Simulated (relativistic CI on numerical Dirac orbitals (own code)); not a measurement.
Computed by Dirac-Coulomb-Breit CI, separate exchange-only KLI orbitals for each configuration, a model potential for QED, unscaled Slater integrals (own radial code, finite nucleus).

The strongest absorption lines from the ground level of an ion, among the configurations computed and to levels below about 6010 eV (vacuum wavelength in nm, gf): 0.22534 (1.4), 0.22542 (0.93), 0.22547 (0.5), 0.37477 (1.3), 0.38251 (1.3), 1.1890 (0.85), 1.1930 (0.56), 1.1942 (1.3).

Task: Which ion is it?
A. Lr83+
B. Rg93+
C. Rg91+
D. Rg89+

Result: C. Rg91+ has 20 electrons and the ground level 3s²3p⁶3d² ³F2; the strongest line goes to 3s²3p⁵3d²4s ³G°3. The pattern of lines fixes the number of electrons, and along that sequence the line energies rise steadily with the charge (about as its square where n changes within one kind of shell, about linearly where n is kept but much faster in heavy ions where fine structure, which grows about as Z⁴, sets the gap, and irregularly where shells cross), which fixes Z. Configurations outside the model, such as inner-shell arrays, can give stronger lines. At this charge energies of transitions that change n are usually good to better than 1 %, and those within a shell (Δn = 0) to a few per cent.

LS names give the leading component of a level, which can be under half, so a name can repeat, a term be missing and a line seem to break the LS rules.

The run behind this needed 1.5 s of wall time on one thread of Arm Neoverse N1. The host was shared with other jobs, which can slow a run.
